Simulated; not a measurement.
Values are calculated unless marked as measured or tabulated.
Exchange energies: the exact (Fock) value of the Kohn-Sham orbitals and density-functional approximations, in hartree. Species: Rn [Rn]; Eu [Xe] 4f7 6s2; I12+ [Kr] 4d5; As [Ar] 3d10 4s2 4p3; Os3+ [Xe] 4f14 5d5. Level of theory: non-relativistic Kohn-Sham, exchange-only LDA, spin-polarised, spherical densities, point nucleus (a radial shooting solver on a logarithmic mesh with Libxc functionals). Every spin shell is full or empty, so the densities are truly spherical. Functionals are evaluated on that one density, not self-consistently.

functional        Rn        Eu      I12+        As      Os3+
exact       -387.178  -230.132  -166.130  -81.2572  -316.022
LDA          -372.80   -220.49   -157.90   -76.713   -303.92
B88          -387.28   -230.60   -166.09   -81.427   -316.46
RPBE         -386.15   -229.96   -165.67   -81.259   -315.55
PW91         -387.21   -230.55   -166.01   -81.391   -316.39
PW86         -385.44   -229.83   -165.69   -81.448   -315.08
OPTX         -394.66   -234.02   -168.17   -82.013   -322.07
AM05         -373.50   -221.08   -158.52   -77.102   -304.59
B86b         -387.02   -230.49   -166.02   -81.435   -316.26
EV93         -384.94   -229.51   -165.64   -81.430   -314.69
TPSS         -385.33   -229.63   -165.57   -81.312   -314.93
TASK         -380.25   -225.55   -162.50   -79.284   -310.32

Cost: 5 timed runs behind this took 0.26 to 0.42 s of wall time each (median 0.37 s), on one thread (processor not recorded).
